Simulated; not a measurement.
The numbers below are computed, except where a source is named.
U IV, configuration [Rn] 5f3.

Code: a radial shooting solver on a logarithmic mesh with Libxc functionals. Model: Dirac Kohn-Sham, exchange-only PBE, spin-unpolarised, spherical densities, finite nucleus; open shells fill j = l - 1/2 first; Fermi nuclear charge, rms radius 5.8571 fm.

Energy parts (hartree):
| part | energy |
|---|---|
| total | -28057.9382 |
| kinetic | 34314.1400 |
| electron-nucleus | -72295.3658 |
| Hartree | 10395.4239 |
| exchange | -472.1363 |

Orbitals (lengths in bohr, moments of r in powers of bohr; r(max) is where P^2 peaks):
orbital  occ.  eigenvalue (hartree)       <r^4>      <r^2>    r(max)  small-component weight
1s1/2       2             -4250.727   1.964e-07  0.0002621  0.008131                1.27e-01
2s1/2       2             -794.5763  0.00002664   0.003861   0.04858                3.00e-02
2p1/2       2             -767.0524  0.00001520   0.002657   0.03464                3.02e-02
2p3/2       4             -626.4187  0.00002871   0.003822   0.04357                2.55e-02
3s1/2       2             -201.1409   0.0009473    0.02497    0.1371                1.03e-02
3p1/2       2             -188.4378   0.0008020    0.02241    0.1268                1.03e-02
3p3/2       4             -156.0380    0.001275    0.02853    0.1446                8.89e-03
3d3/2       4             -135.6066   0.0008070    0.02141    0.1112                8.79e-03
3d5/2       6             -129.0298   0.0009216    0.02304    0.1159                8.44e-03
4s1/2       2             -51.80270     0.01925     0.1159    0.3051                3.73e-03
4p1/2       2             -46.04348     0.01958     0.1155    0.3009                3.64e-03
4p3/2       4             -37.59703     0.02985     0.1431    0.3354                3.11e-03
4d3/2       4             -28.34017     0.03137     0.1425    0.3232                2.90e-03
4d5/2       6             -26.78610     0.03526     0.1513    0.3331                2.77e-03
4f5/2       6             -14.62199     0.03778     0.1453    0.2834                2.43e-03
4f7/2       8             -14.21721     0.04000     0.1496    0.2878                2.38e-03
5s1/2       2             -12.09487      0.3497     0.4992    0.6346                1.20e-03
5p1/2       2              -9.85468      0.4206     0.5426    0.6528                1.10e-03
5p3/2       4              -7.85808      0.6478     0.6729    0.7247                9.23e-04
5d3/2       4              -4.56375       1.112     0.8573    0.7841                7.31e-04
5d5/2       6              -4.26793       1.267     0.9140    0.8078                6.91e-04
5f5/2       3              -0.90284       12.35      2.446     1.053                3.03e-04
5f7/2       0              -0.87122       13.80      2.580     1.075                2.90e-04
6s1/2       2              -2.52137       8.333      2.416     1.353                2.92e-04
6p1/2       2              -1.87091       13.26      3.008     1.475                2.35e-04
6p3/2       4              -1.53756       21.99      3.870     1.664                1.83e-04
6d3/2       0              -0.80164       86.32      7.483     2.193                9.27e-05
6d5/2       0              -0.77348       98.08      7.999     2.276                8.65e-05
7s1/2       0              -0.78690       210.7      12.35     3.120                6.19e-05

The highest occupied level is 5f5/2 at -24.568 eV. The electron density at the nucleus is 6.135e+06 e/bohr^3. For comparison, the ionisation energy in NIST's Atomic Spectra Database is 37 eV (measured). In exact Kohn-Sham theory the highest level is minus the ionisation energy, but local and semilocal functionals leave it too shallow, through self-interaction and a potential that decays too fast; potentials with the right tail come closer. Summed over all electrons, <r^2> = 52.40 bohr^2, which gives a Langevin (diamagnetic) susceptibility term of -41.5 x 10^-6 cm^3/mol. The density falls to 0.001 e/bohr^3 at r = 3.64 bohr.

Beside tabulated values, note that spin-unpolarised runs miss the spin-polarisation part of the exchange energy of open shells.

The calculation behind this took 0.21 s of wall time on one thread (processor not recorded).
